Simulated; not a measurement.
Species: Cr XXIV. Configuration: 1s1.

Method: Dirac Kohn-Sham, BLYP, spin-unpolarised, spherical densities, finite nucleus; Fermi nuclear charge, rms radius 3.6452 fm; computed with a radial shooting solver on a logarithmic mesh with Libxc functionals.

Energy parts (eV):
part                      energy
total                  -7862.786
kinetic                 7986.156
electron-nucleus      -15883.953
Hartree                  205.799
exchange-correlation    -170.788

Orbitals (lengths in bohr, moments of r in powers of bohr):
\begin{tabular}{lrrr}
orbital & occ. & eigenvalue (eV) & <1/r> \\ \hline
1s1/2 & 1 & -7700.744 & 24.32 \\
\end{tabular}

The highest occupied level is 1s1/2 at -7700.7 eV. The electron density at the nucleus is 5374 e/bohr^3. Summed over all electrons, <r^2> = 0.005158 bohr^2, which gives a Langevin (diamagnetic) susceptibility term of -0.00408 x 10^-6 cm^3/mol.

Time and hardware: the run behind this needed 0.01 s on one thread (processor not recorded).
